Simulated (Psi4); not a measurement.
CHCl$_{2}$ (SMILES Cl[CH]Cl), doublet, at a GFN2-xTB geometry.

Input for Psi4:
```
memory 2 GB

molecule mol {
0 2
  Cl   -1.453522   -0.175460    0.026791
  C     0.004157    0.674844    0.179604
  Cl    1.452673   -0.163685   -0.084713
  H    -0.010520    1.716397   -0.092943
}

set basis pcseg-1
set reference uks

energy('m06-2x')
print_variables()
```

Problem. What does this run give for the number of basis functions, total energy, dipole moment, nuclear repulsion energy?

Solution. 
```
Property                          Value
-------------------------  ------------
number of basis functions            55
total energy               -958.9457 Eh
dipole moment                    1.05 D
nuclear repulsion energy    126.7936 Eh
```

These values belong to the state on which the SCF converged, which isn't shown to be the lowest.
